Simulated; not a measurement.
Species: Lr59+. Configuration: [Kr] 4d8. All-electron calculation, Dirac Kohn-Sham, PBE, spin-unpolarised, spherical densities, finite nucleus; open shells fill j = l - 1/2 first; Fermi nuclear charge, rms radius 5.95 fm (estimated from 0.836 A^(1/3) + 0.57 fm). Program: a radial shooting solver on a logarithmic mesh with Libxc functionals.

Normalised radial functions P(r) = r R(r) (large component), r in bohr:

```
   r/bohr * 4p1/2, o 4p3/2 (the largest magnitude, 2.29, reaches the edge; | marks zero, & curves that meet)
0.0008839                             o*
 0.001267                             o *
 0.001802                             o *
 0.002582                             |o *
 0.003701                             |o  *
 0.005263                             | o   *
 0.007543                             |   o   *
  0.01073                             |     o   *
  0.01537                             |        o  *
  0.02186                             |           &
  0.03133                             |       *   o
  0.04491                            *|     o
  0.06386                *      o     |
  0.09153            *o               |
   0.1301                  o        * |
   0.1865                             |           o        *
   0.2652                             |                          &
   0.3802                             |            *   o
   0.5449                             | * o
   0.7748                             &
```

4p1/2: eigenvalue -4800.1 eV, 2 radial nodes at r = 0.0433, 0.135 bohr, <r> = 0.244 bohr, 90 % of the charge inside 0.352 bohr. 4p3/2: eigenvalue -4260.1 eV, 2 radial nodes at r = 0.0548, 0.157 bohr, <r> = 0.275 bohr, 90 % of the charge inside 0.394 bohr.

Run time: the run behind this took 0.11 s of wall time on one thread (processor not recorded).
